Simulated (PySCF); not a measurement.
Building multiplets from coupling constants

Mapped SMILES: `[CH3:1][c:2]1[cH:3][cH:4][cH:5][n:6][cH:7]1`. Each H is labelled by its parent atom.

No solvent model, fast rotation and ring inversion assumed for equivalent nuclei, relativity neglected, one computed conformer. B3LYP/pcJ-1 coupling constants (spin–dipole term only in couplings to heteroatoms); PBE0-D3(BJ)/def2-SVP structure; GIAO HF/pcSseg-2 shieldings; PySCF.

δ = σ(ref) − σ, references computed at the same level: ¹³C (σref 191.47) and ¹H (σref 31.68) vs TMS.

Spectrometer: 800 MHz for ¹H. First-order analysis; couplings under 1 Hz (under 4 Hz in carbon signals) are ignored, and nearly equal couplings are merged; the smaller ones broaden or split the lines further.

(1) What pattern does C7 show in the proton-coupled ¹³C spectrum?

(2) What pattern does H(C5) show (¹H)?

(3) What pattern does H(C4) show (¹H)?

(4) What pattern does H(C7) show (¹H)?

Answers

(1) A doublet of doublets of quintets at δ 162.9: 183.6 Hz to H(C7) (1 × ¹H, 1 bond away), 12.4 Hz to H(C5) (1 × ¹H, 3 bonds away), 5.9 Hz to H(C3) and H(C1) (4 × ¹H, 3 bonds away). Lines in Hz from the centre (relative intensity): +109.8 (1), +103.9 (4), +98.0 (6), +97.4 (1), +92.1 (4), +91.5 (4), +86.2 (1), +85.6 (6), +79.7 (4), +73.8 (1), -73.8 (1), -79.7 (4), -85.6 (6), -86.2 (1), -91.5 (4), -92.1 (4), -97.4 (1), -98.0 (6), -103.9 (4), -109.8 (1). The outer lines are 219.6 Hz apart, the sum of the couplings kept, or 1.092 ppm at this field.

(2) A doublet of doublets at δ 8.69: 5.3 Hz to H(C4) (1 × ¹H, 3 bonds away), 1.5 Hz to H(C3) (1 × ¹H, 4 bonds away). Lines in Hz from the centre (relative intensity): +3.4 (1), +1.9 (1), -1.9 (1), -3.4 (1). The outer lines are 6.8 Hz apart, the sum of the couplings kept, or 0.009 ppm at this field.

(3) A doublet of doublets at δ 7.25: 8.5 Hz to H(C3) (1 × ¹H, 3 bonds away), 5.3 Hz to H(C5) (1 × ¹H, 3 bonds away). Lines in Hz from the centre (relative intensity): +6.9 (1), +1.6 (1), -1.6 (1), -6.9 (1). The outer lines are 13.8 Hz apart, the sum of the couplings kept, or 0.017 ppm at this field.

(4) A doublet at δ 8.81: 2.3 Hz to H(C3) (1 × ¹H, 4 bonds away). Lines in Hz from the centre (relative intensity): +1.1 (1), -1.1 (1). The outer lines are 2.3 Hz apart, the sum of the couplings kept, or 0.003 ppm at this field.

Unscaled 3J(H,H) at this level run about 10 % above measured values.

Wall time of the runs with 14 atoms in the input: HF/pcSseg-2 NMR shielding, 38 s; B3LYP/pcJ-1 indirect spin-spin coupling, 52 s. They ran on one thread of Arm Neoverse V1. Each time covers all that its run computed. The hosts were shared with other jobs.
